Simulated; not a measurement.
Coupled-cluster diagnostics for the cluster Si4C.

Geometry of the singlet (B3LYP-D4/def2-SVP):

```xyz
5

Si   -0.388    0.494   -1.277
Si    0.899   -1.326   -1.864
Si    0.621   -0.854    0.381
Si   -0.650    0.990    2.222
C    -0.483    0.695    0.538
```

Correlated methods freeze 21 core orbitals. Another isomer (singlet) lies 0.41 eV lower at PBE0-D4/def2-TZVP; other spin states weren't run for this one.

(1) Estimate the CCSD(T) correlation energy, the shares of MP2 and (T), T1 and the reference's ⟨S²⟩ for: charge 0, singlet, own geometry in def2-TZVPP; and the rough time on 4 threads of Arm Neoverse V1 on a shared host.

Answers

(1) 
| state | basis | correlation (eV) | MP2 share (%) | (T) share (%) | T1 | ⟨S²⟩ (pure) | wall time | remarks |
| --- | --- | --- | --- | --- | --- | --- | --- | --- |
| charge 0, singlet, own geometry | def2-TZVPP | -17.646 | 90.0 | 7.9 | 0.026 | 0.00 (0.00) | 28 s | large T1 (0.026), restricted SCF unstable |
Customary marks for T1 are 0.02 (closed shells), 0.045 (open shells) and about 0.05 (3d metals). T1 exceeds 0.02 in 1 of 1 rows and 0.045 in 0; the higher it lies, the less the single-reference result can be trusted.
